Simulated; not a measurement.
Reactions of `NC#C[SiH3]`.

Calculated with an electronic-structure code (gas phase, PBE0-D4/def2-TZVP geometries, no zero-point term in ΔE). CCSD(T)/CBS is the MP2 limit (def2-TZVPP, def2-QZVPP) plus CCSD(T) − MP2 in def2-TZVPP, frozen cores. This one scheme is used for every species. Functionals use def2-TZVPP. def2 core potentials past Kr. For As, Mg, Sb, Sc, Sn outer-core shells are correlated without core-valence functions, which leaves a few kJ/mol of doubt a bond. Scalar relativity is left out up to krypton. One conformer a species, not always the lowest.

```tsv
reaction	ωB97M-V (kJ/mol)	MP2/CBS(def2) (kJ/mol)	HF/CBS(def2) (kJ/mol)	CCSD/CBS(def2) (kJ/mol)
`NC#C[SiH3]` + `[OH][Sc]([OH])[OH]` → `[OH][Sc]([OH])[O][SiH3]` + `C#CN`	-68	-70	-88	-75
`NC#C[SiH3]` + `[OH][Mg][N]([SiH3])[SiH3]` → `[SiH3][O][Mg][N]([SiH3])[SiH3]` + `C#CN`	-75	-78	-94	-83
`NC#C[SiH3]` + `OCO` → `OCO[SiH3]` + `C#CN`	-30	-29	-42	-32
`NC#C[SiH3]` + `O[AsH2]` → `[SiH3]O[AsH2]` + `C#CN`	-48	-48	-61	-51
`NC#C[SiH3]` + `[CH3][SbH2]` → `[SiH3][CH2][SbH2]` + `C#CN`	39	38	51	38
`NC#C[SiH3]` + `[OH][SnH3]` → `NC#[C][SnH2][OH]` + SiH₄	15	9	13	11
`NC#C[SiH3]` + H₂S → `[SiH3]C#CS` + NH₃	-7	-21	2	-12
`NC#C[SiH3]` + `N[SiH](O)Cl` → `N[SiH](Cl)O[SiH3]` + `C#CN`	-57	-57	-74	-62
```

Q: Give the CCSD(T)/CBS values in the same order. (Estimate.)

A: The calculation gave: -72, -80, -30, -48, 38, 9, -16, -58 kJ/mol.

Largest T1 diagnostic: 0.016, for `[OH][Sc]([OH])[OH]`.

Wall-clock times of runs on species here: PBE0-D4/def2-TZVP vibrational analysis (18 runs), 2.9 s to 3.2 min each. They ran on 2 to 4 threads of various AMD EPYC, Arm Neoverse and Intel Xeon processors (where recorded), plus one NVIDIA H100 GPU for 2 of the runs. Some shared hosts and GPUs; development build.
